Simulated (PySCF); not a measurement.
H$_{2}$B, charge +1, singlet, geometry from GFN2-xTB (a state made from the parent by changing its charge); PBE/def2-SVPD, IEF-PCM(2-propanol) (PySCF).

Here is a job for PySCF.
```python
from pyscf import gto, scf, dft, solvent

mol = gto.Mole()
mol.atom = '''
    B     0.000000    0.000000    0.000000
    H    -0.000000   -0.000000   -1.175394
    H     0.000000    0.000000    1.175394
'''
mol.basis = 'def2-svpd'
mol.charge = 1
mol.spin = 0
mol.verbose = 4
mol.build()

mf = dft.RKS(mol)
mf.xc = 'pbe'
mf = mf.PCM()
mf.with_solvent.method = 'IEF-PCM'
mf.with_solvent.eps = 19.264
mf.with_solvent.lebedev_order = 41
mf.kernel()
```

What the program printed (banner, timings and long lists left out):

```
PySCF version 2.14.0

[INPUT] verbose = 4
[INPUT] num. atoms = 3
[INPUT] num. electrons = 6
[INPUT] charge = 1
[INPUT] spin (= nelec alpha-beta = 2S) = 0
[INPUT] symmetry False subgroup None
[INPUT] Mole.unit = angstrom
[INPUT] Symbol           X                Y                Z      unit          X                Y                Z       unit  Magmom
[INPUT]  1 B      0.000000000000   0.000000000000   0.000000000000 AA    0.000000000000   0.000000000000   0.000000000000 Bohr   0.0
[INPUT]  2 H      0.000000000000   0.000000000000  -1.175394000000 AA    0.000000000000   0.000000000000  -2.221172748457 Bohr   0.0
[INPUT]  3 H      0.000000000000   0.000000000000   1.175394000000 AA    0.000000000000   0.000000000000   2.221172748457 Bohr   0.0

nuclear repulsion = 4.72723249791985
number of shells = 16
number of NR pGTOs = 50
number of NR cGTOs = 36
basis = def2-svpd
ecp = {}

******** <class 'pyscf.solvent._attach_solvent.PCMRKS'> ********
method = PCMRKS
initial guess = minao
damping factor = 0
level_shift factor = 0
DIIS = <class 'pyscf.scf.diis.CDIIS'>
diis_start_cycle = 1
diis_space = 8
diis_damp = 0
SCF conv_tol = 1e-09
SCF conv_tol_grad = None
SCF max_cycles = 50
direct_scf = True
direct_scf_tol = 1e-13
XC library pyscf.dft.libxc version 7.1.2
    S. Lehtola, C. Steigemann, M. J. T. Oliveira, and M. A. L. Marques,  SoftwareX 7, 1–5 (2018)
XC functionals = pbe
    J. P. Perdew, K. Burke, and M. Ernzerhof,  Phys. Rev. Lett. 77, 3865 (1996)
    J. P. Perdew, K. Burke, and M. Ernzerhof,  Phys. Rev. Lett. 78, 1396 (1997)
    J. P. Perdew, K. Burke, and M. Ernzerhof,  Phys. Rev. Lett. 77, 3865 (1996)
    J. P. Perdew, K. Burke, and M. Ernzerhof,  Phys. Rev. Lett. 78, 1396 (1997)
radial grids:
    Treutler-Ahlrichs [JCP 102, 346 (1995); DOI:10.1063/1.469408] (M4) radial grids

becke partition: Becke, JCP 88, 2547 (1988); DOI:10.1063/1.454033
pruning grids: <function nwchem_prune>
grids dens level: 3
symmetrized grids: False
atomic radii adjust function: <function treutler_atomic_radii_adjust>
small_rho_cutoff = 0
******** <class 'pyscf.solvent.pcm.PCM'> (In testing) ********

WARN: PCM is an experimental feature. It is still in testing.
Features and APIs may be changed in the future.

lebedev_order = 41 (590 grids per sphere)
eps = 19.264
frozen = False
Set gradient conv threshold to 3.16228e-05
Initial guess from minao.
tot grids = 33664
PCM E_diel = -9.69782970647494e-05
Solvent Energy = -9.69782970647494e-05
init E= -25.7191822982702
  HOMO = -0.399261094306675  LUMO = -0.135595095586655  gap/eV = 7.17472
PCM E_diel = -0.110045737265367
Solvent Energy = -0.110045737265367
cycle= 1 E= -25.6364537847516  delta_E= 0.0827  |g|= 0.198  |ddm|=  1.6
  HOMO = -0.511829247556621  LUMO = -0.273436394318  gap/eV = 6.48700
PCM E_diel = -0.109786899547293
Solvent Energy = -0.109786899547293
cycle= 2 E= -25.6484465190386  delta_E= -0.012  |g|= 0.113  |ddm|= 0.633
  HOMO = -0.482873719859318  LUMO = -0.233130374727523  gap/eV = 6.79586
PCM E_diel = -0.109525131552905
Solvent Energy = -0.109525131552905
cycle= 3 E= -25.6532887799489  delta_E= -0.00484  |g|= 0.00261  |ddm|= 0.284
  HOMO = -0.480524629110651  LUMO = -0.231503811358875  gap/eV = 6.77620
PCM E_diel = -0.109529806445017
Solvent Energy = -0.109529806445017
cycle= 4 E= -25.6532915467764  delta_E= -2.77e-06  |g|= 0.000309  |ddm|= 0.00551
  HOMO = -0.480719653680588  LUMO = -0.231594559557276  gap/eV = 6.77904
PCM E_diel = -0.109528610687174
Solvent Energy = -0.109528610687174
cycle= 5 E= -25.6532915851264  delta_E= -3.84e-08  |g|= 1.06e-05  |ddm|= 0.00053
  HOMO = -0.480714329185694  LUMO = -0.231592948241523  gap/eV = 6.77894
PCM E_diel = -0.109528644369453
Solvent Energy = -0.109528644369453
cycle= 6 E= -25.6532915851699  delta_E= -4.35e-11  |g|= 4.61e-07  |ddm|= 1.86e-05
  HOMO = -0.480714229835543  LUMO = -0.231592764765126  gap/eV = 6.77894
PCM E_diel = -0.10952864317587
Solvent Energy = -0.10952864317587
Extra cycle  E= -25.6532915851699  delta_E= -3.91e-14  |g|= 2.33e-07  |ddm|= 1.39e-06
converged SCF energy = -25.6532915851699
```
